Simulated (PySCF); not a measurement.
The aim was a calculation of C$_{3}$H$_{8}$In, charge +1, singlet, at a GFN2-xTB geometry (such geometries of metal compounds can be far from the true shape) (all electrons, no relativity) with HF/3-21G in PySCF.

Input for PySCF:
```python
from pyscf import gto, scf

mol = gto.M(
    atom='''
In   -0.14303322    0.16745762    0.29110719
C    -1.09249249    1.89793746    1.50229124
H    -1.54241226    1.44894701    2.38702027
H    -1.83657458    2.36452406    0.85781776
H    -0.28530083    2.58339691    1.75830344
C     0.83000804   -1.66749023   -0.88396617
C     1.13265750   -1.31695098   -2.31055771
H     0.06841118   -2.44178137   -0.77402478
H     1.71816766   -1.87989848   -0.28596482
H     1.86052149   -0.50666031   -2.39136025
H     0.23226872   -1.05876347   -2.87245317
H     1.57250842   -2.19616519   -2.79019491
H     1.57250842   -2.19616519   -2.79019491
''',
    basis='3-21g',
    charge=1,
    spin=0,
    verbose=4,
)

mf = scf.RHF(mol)
mf.kernel()
mf.analyze()
```

What the program printed (banner, timings and long lists left out):

```
Traceback (most recent call last):
  File "input.py", line 3, in <module>
  File "site-packages/pyscf/gto/mole.py", line 119, in M
  File "site-packages/pyscf/gto/mole.py", line 2604, in build
  File "site-packages/pyscf/gto/mole.py", line 2392, in nelec
RuntimeError: Electron number 75 and spin 0 are not consistent
Note mol.spin = 2S = Nalpha - Nbeta, not 2S+1
```

Task: Why isn't this the intended calculation, and what should change?

Result: The line of atom 12 was pasted twice. The program stops before any SCF cycle: `RuntimeError: Electron number 75 and spin 0 are not consistent`. Mend: delete the second copy.
```diff
     atom='''
-In   -0.14303322    0.16745762    0.29110719
-C    -1.09249249    1.89793746    1.50229124
-H    -1.54241226    1.44894701    2.38702027
-H    -1.83657458    2.36452406    0.85781776
-H    -0.28530083    2.58339691    1.75830344
-C     0.83000804   -1.66749023   -0.88396617
-C     1.13265750   -1.31695098   -2.31055771
-H     0.06841118   -2.44178137   -0.77402478
-H     1.71816766   -1.87989848   -0.28596482
-H     1.86052149   -0.50666031   -2.39136025
-H     0.23226872   -1.05876347   -2.87245317
-H     1.57250842   -2.19616519   -2.79019491
-H     1.57250842   -2.19616519   -2.79019491
+In   -0.143033    0.167458    0.291107
+C    -1.092492    1.897937    1.502291
+H    -1.542412    1.448947    2.387020
+H    -1.836575    2.364524    0.857818
+H    -0.285301    2.583397    1.758303
+C     0.830008   -1.667490   -0.883966
+C     1.132658   -1.316951   -2.310558
+H     0.068411   -2.441781   -0.774025
+H     1.718168   -1.879898   -0.285965
+H     1.860521   -0.506660   -2.391360
+H     0.232269   -1.058763   -2.872453
+H     1.572508   -2.196165   -2.790195
 ''',
```
The mended run converges to -5832.10657 Eh.
